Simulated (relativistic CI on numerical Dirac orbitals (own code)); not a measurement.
Energy levels of Sg74+

These numbers are calculated, not measured: Dirac-Coulomb-Breit CI, separate exchange-only KLI orbitals for each configuration, a model potential for QED, unscaled Slater integrals (own radial code, finite nucleus).

Configurations in the expansion (outside the closed core [Ar] 3d10): 4s²4p², 4s²4p4d, 4s4p³, 4s²4d², 4s²4p4f, 4p⁴, 4s4p²4d, 4s²4f², 4s4p²4f, 4p²4d², 4s²4d4f, 4s4p4d², 4p³4d, 4p²4f², 4s4p4d4f, 4p³4f. Levels of other configurations are missing.

The lowest level is 4s²4p² ³P0, with 67 % of that term; Hund's rules for 4s²4p² give ³P with J = 0, in agreement.

```csv
No.,Configuration,Term,J,E (Ry),%,Next component (%),Lifetime (s)
1,4s²4p²,³P,0,0.000,67,32 ¹S,
2,4s²4p²,³P,1,50.172,100,,5.71e-10
3,4s²4p²,¹D,2,50.665,66,34 ³P,2.84e-09
4,4s4p³(2P°),³P°,2,64.336,49,24 ⁵S°,1.18e-11
5,4s4p³(2P°),¹P°,1,66.092,30,28 ³D°,1.03e-13
6,4s²4p4d,³F°,2,70.089,75,20 ¹D°,1.58e-11
7,4s²4p4d,³D°,1,72.629,48,30 ¹P°,2.94e-14
8,4s²4p4d,³P°,2,80.906,47,35 ³D°,5.23e-13
9,4s²4p4d,³F°,3,81.064,48,30 ¹F°,6.49e-13
10,4s4p²(1S)<2S>4d,³D,1,84.408,48,34 ⁵F,5.48e-12
11,4s4p²(1S)<2S>4d,³D,2,84.936,30,16 ³F,5.38e-12
12,4s4p²(1S)<2S>4d,³D,3,94.899,38,17 ⁵D,6.42e-13
13,4s4p²(1S)<2S>4d,³D,2,95.919,26,25 ³F,5.92e-13
14,4s²4p²,³P,2,101.176,62,32 ¹D,2.37e-11
15,4s²4p4f,³G,3,101.975,73,19 ¹F,8.19e-13
16,4s²4p²,¹S,0,102.394,67,32 ³P,1.18e-10
17,4s²4p4f,³F,2,102.916,43,30 ¹D,8.70e-13
18,4s²4p4f,³D,3,105.514,53,30 ³F,1.33e-12
19,4s²4p4f,³G,4,105.558,42,32 ¹G,1.72e-12
20,4s4p³(2D°),³D°,2,113.798,50,47 ⁵S°,2.46e-13
21,4s4p³(2D°),³D°,3,114.922,93,1 4s4p²4f ³F°,3.08e-13
22,4s4p³(2P°),³P°,0,115.637,94,5 4s²4p4d ³P°,1.35e-13
23,4s4p²(1S)<2S>4f,³F°,2,116.255,35,24 ⁵G°,1.86e-13
24,4s4p²(1S)<2S>4f,³F°,3,116.710,28,15 ³G°,6.93e-13
25,4s4p³(2P°),³P°,1,116.731,39,20 ³S°,7.88e-14
26,4s4p³(2D°),¹D°,2,116.978,53,11 ³D°,7.38e-14
27,4s4p³(4S°),³S°,1,117.056,34,25 ³P°,4.34e-14
28,4s4p²(1S)<2S>4f,³F°,4,119.689,40,17 ⁵D°,1.53e-12
29,4s4p²(1S)<2S>4f,³F°,3,120.186,25,24 ³G°,1.33e-12
30,4s²4p4d,³D°,2,122.414,48,19 ¹D°,3.25e-14
31,4s²4p4d,³F°,3,122.529,50,38 ¹F°,5.14e-14
32,4s²4p4d,³P°,0,122.631,94,5 4s4p³ ³P°,4.12e-14
33,4s²4p4d,³P°,1,122.645,53,37 ³D°,3.88e-14
34,4s²4p4d,³F°,4,130.546,99,,2.05e-10
35,4p⁴,³P,2,130.805,57,28 ¹D,7.36e-14
36,4s²4p4d,¹D°,2,131.296,43,43 ³P°,8.22e-13
37,4p⁴,¹S,0,131.837,53,28 ³P,7.67e-14
38,4s²4p4d,³D°,3,132.687,66,32 ¹F°,3.01e-13
39,4s²4p4d,¹P°,1,133.122,62,26 ³P°,4.51e-13
40,4s4p²(3P)<4P>4d,⁵D,1,133.350,49,23 ⁵F,2.12e-12
41,4s4p²(3P)<4P>4d,⁵D,0,133.401,75,14 ³P,3.89e-13
42,4s4p²(3P)<4P>4d,⁵F,2,133.452,42,22 ³F,2.84e-13
43,4s4p²(3P)<4P>4d,⁵F,3,133.792,40,36 ³F,1.34e-12
44,4s4p²(1D)<2D>4d,³G,4,134.883,33,27 ³F,6.41e-12
45,4s4p²(3P)<2P>4d,³F,2,135.788,61,13 ³P,7.63e-14
46,4s4p²(1D)<2D>4d,¹F,3,136.167,25,24 ³D,4.81e-14
47,4s4p²(3P)<2P>4d,³D,1,136.292,23,18 ³P,4.66e-14
48,4s4p²(1D)<2D>4d,³D,2,136.497,31,21 ³P,3.62e-14
49,4s4p²(3P)<2P>4d,³D,1,136.584,36,22 ⁵P,4.65e-14
50,4s4p²(1D)<2D>4d,³G,3,136.592,26,25 ³F,4.72e-14
51,4s4p²(1D)<2D>4d,³D,1,138.265,38,25 ¹P,2.38e-14
52,4s4p²(3P)<2P>4d,³F,2,138.436,30,23 ¹D,2.44e-14
53,4s4p²(1D)<2D>4d,³P,0,138.574,68,15 ¹S,2.72e-14
54,4s4p²(3P)<4P>4d,⁵D,4,142.672,46,34 ⁵F,9.66e-12
55,4s²4d²,³F,2,143.533,61,24 ¹D,1.99e-14
56,4s4p²(1D)<2D>4d,³G,5,144.002,63,36 ⁵F,2.14e-11
57,4s4p²(3P)<4P>4d,³P,2,144.071,35,17 ⁵P,2.62e-13
58,4s²4d²,³P,0,144.734,57,32 ¹S,1.93e-14
59,4s4p²(3P)<4P>4d,³F,3,144.767,40,26 ⁵P,3.90e-13
60,4s4p²(1D)<2D>4d,³D,3,145.306,62,12 ¹F,2.30e-13
61,4s4p²(3P)<4P>4d,³P,1,145.431,33,31 ³D,4.44e-13
62,4s4p²(1D)<2D>4d,³F,4,145.595,39,38 ¹G,2.97e-13
63,4s4p²(1D)<2D>4d,¹D,2,145.754,34,21 ³P,1.85e-13
64,4s4p²(3P)<2P>4d,³D,3,146.154,42,27 ³F,5.99e-14
65,4s4p²(3P)<2P>4d,³F,4,146.389,60,24 ³G,9.82e-14
66,4s4p²(3P)<4P>4d,³D,1,146.508,37,30 ¹P,1.32e-13
67,4s4p²(1D)<2D>4d,³S,1,147.292,29,24 ³P,1.35e-13
68,4s4p²(3P)<4P>4d,³P,0,147.335,52,42 ¹S,2.43e-13
69,4s4p²(1D)<2D>4d,³D,2,147.460,40,26 ¹D,7.55e-14
70,4s4p²(1D)<2D>4d,¹F,3,147.612,45,31 ³F,7.17e-14
```

Energies count from the lowest computed level; ° marks odd parity; lifetimes are radiative, by E1, M1, E2, M2 decay to levels of this space only. Percentages are summed over parent terms; the parents shown are those of the largest component, closed shells are left out there, and <> holds an intermediate term.

The mean weight of the leading LS term, summed over parents, in these 70 levels is 50 %, and that of the leading jj configuration (from the same eigenvectors) 95 %, so jj coupling describes them better and the LS labels are nominal.

At this charge energies of transitions that change n are usually good to better than 1 %, and those within a shell (Δn = 0) to a few per cent.

LS names give the leading component of a level, which can be under half, so a name can repeat, a term be missing and a line seem to break the LS rules.

The run behind this took 1.2 s (wall time) on one thread (processor not recorded).
